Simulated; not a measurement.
S+, configuration [Ne] 3s2 3p3. Method: non-relativistic Kohn-Sham, PBE, spin-polarised, spherical densities, point nucleus; open shells are filled with parallel spins first; computed with a radial shooting solver on a logarithmic mesh with Libxc functionals.

Unscreened Slater integrals over Kohn-Sham orbitals (eV). They are taken over the spin-up orbitals.

integral,value
"F0(3p,3p)",13.139
"F2(3p,3p)",6.6546
"F0(3p,3s)",13.977
"G1(3p,3s)",9.2660
"F0(3p,2p)",17.900
"F2(3p,2p)",2.9331
"G0(3p,2p)",1.1704
"G2(3p,2p)",1.1596
"F0(3p,2s)",17.704
"G1(3p,2s)",0.89829
"F0(3s,3s)",14.996
"F0(3s,2p)",19.926
"G1(3s,2p)",1.4468
"F0(3s,2s)",19.755
"G0(3s,2s)",1.1577
"F0(2p,2p)",56.396
"F2(2p,2p)",26.093
"F0(2p,2s)",53.317
"G1(2p,2s)",31.572
"F0(2s,2s)",51.286

Derived for the open shells (J is the average intra-shell exchange parameter used in DFT+U). 3p: J = F2/5 = 1.331 eV.

Run time: the run behind this took 0.14 s of wall time on one thread (processor not recorded).
